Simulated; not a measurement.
Tuning the range parameter of LC-ωPBE so that −HOMO meets the ionisation energy; basis def2-SVP. System: TiCp2Me(OMe) (C12H16OTi). Charge 0, multiplicity 1. Geometry: r2SCAN-D4/def2-SVP. The ionised state is a doublet.

Geometry of the singlet:

Cartesian coordinates in Å:
```
Ti -0.080 0.069 0.067
C 1.684 1.568 -0.583
C 1.565 0.608 -1.613
C 1.929 -0.658 -1.078
C 2.269 -0.478 0.281
C 2.098 0.891 0.600
H 1.486 2.635 -0.673
H 1.253 0.802 -2.638
H 1.904 -1.607 -1.615
H 2.547 -1.263 0.984
H 2.288 1.345 1.573
C -2.202 0.340 1.178
C -2.198 1.254 0.096
C -1.194 2.225 0.341
C -0.574 1.905 1.576
C -1.192 0.735 2.089
H -2.810 -0.560 1.253
H -2.857 1.225 -0.770
H -0.945 3.063 -0.310
H 0.233 2.463 2.050
H -0.911 0.207 3.000
C -1.058 -0.456 -1.796
H -2.029 -0.908 -1.540
H -0.448 -1.218 -2.310
H -1.231 0.376 -2.498
O -0.290 -1.637 0.672
C 0.109 -2.943 0.463
H -0.385 -3.365 -0.435
H -0.166 -3.580 1.327
H 1.205 -3.038 0.312
```

The restricted singlet is unstable towards broken spin symmetry in Hartree–Fock (as tested in another run); at LC-ωPBE (ω = 0.10 bohr⁻¹)/def2-SVP, LC-ωPBE (ω = 0.15 bohr⁻¹)/def2-SVP, LC-ωPBE (ω = 0.20 bohr⁻¹)/def2-SVP, LC-ωPBE (ω = 0.30 bohr⁻¹)/def2-SVP this wasn't settled.

```csv
ω (1/bohr),HOMO (eV),LUMO (eV),vertical IE (eV),HOMO + IE (eV)
0.1,-6.54,-0.69,7.47,0.93
0.2,-7.55,0.26,7.72,0.17
0.3,-8.18,0.82,7.95,-0.24
```

(1) Estimate the row for 0.15 bohr⁻¹.

(2) Where does the tuning condition hold?

Results:

(1) 
```json
{"ω (1/bohr)": "0.15", "HOMO (eV)": "-7.10", "LUMO (eV)": "-0.16", "vertical IE (eV)": "7.58", "HOMO + IE (eV)": "0.49"}
```

(2) Near ω = 0.24 bohr⁻¹, by linear interpolation.

Run times: 8 timed runs behind this (inputs of 30 atoms) took 7.5 to 15 s of wall time each (median 8.8 s), on one NVIDIA H100 GPU, with 2 threads of AMD EPYC 7R13. Launch command: `dft run in.yaml --threads 2 --pin off --events-out ev --progress --plain --max-ram 32768MiB --backend cuda --devices 0, --max-vram 18GiB`. The hosts and some GPUs were shared with other jobs. The program was a development build.
